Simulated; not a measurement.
Reactions of CH5BGaN, SMILES `[GaH2][N]1BC1`.

Isolated molecules relaxed with PBE0-D4/def2-TZVP; ΔE leaves out vibrations. CCSD(T)/CBS is the MP2 limit (def2-TZVPP, def2-QZVPP) plus CCSD(T) − MP2 in def2-TZVPP, frozen cores. This one scheme is used for every species, atoms too. Functionals use def2-TZVPP. No spin–orbit coupling; open shells (•) take unrestricted orbitals. Spin–orbit coupling would lower the free atoms: a little for B, C; clearly for Ga. Bonds to Ga are less sure, by a few kJ/mol each and by 10 to 20 or more in all where they break to atoms, as the def2 sets lack core-valence functions. Scalar relativity is left out up to krypton. One conformer a species, not always the lowest.

```csv
reaction,PBE0-D4 (eV),B97M-V (eV)
`[GaH2][N]1BC1` + HCl → `[Cl][GaH2]` + `B1CN1`,-0.69,-0.66
`[GaH2][N]1BC1` + `C=C(O)Cl` → `O/C(Cl)=[CH]/[GaH2]` + `B1CN1`,0.46,0.52
`[GaH2][N]1BC1` → B• + C• + Ga• + 5 H• + N•,31.69,31.83
`[GaH2][N]1BC1` + CH₃NH₂ → `C[NH][GaH2]` + `B1CN1`,0.12,0.16
`[GaH2][N]1BC1` + `[OH][AlH2]` → `[AlH2][O][GaH2]` + `B1CN1`,-0.13,-0.16
`[GaH2][N]1BC1` + `CNC` → `C[N](C)[GaH2]` + `B1CN1`,0.12,0.15
`[GaH2][N]1BC1` + `PP` → `P[PH][GaH2]` + `B1CN1`,0.05,0.18
```

Task: Give the CCSD(T)/CBS values in the same order. (Estimate.)

Result: The calculation gave: -0.60, 0.50, 31.43, 0.12, -0.11, 0.10, 0.17 eV.

Largest T1 diagnostic: 0.015, for `[AlH2][O][GaH2]`.

Wall times of runs on species here (2 to 12 atoms): PBE0-D4/def2-TZVPP single point (14 runs), 0.2 to 4.2 s each; PBE0-D4/def2-TZVP vibrational analysis (14 runs), 1.5 s to 3.1 min each. They ran on 2 to 4 threads of various Arm Neoverse and Intel Xeon processors (where recorded). Some hosts were shared, so the times are rough. The program was a development build.
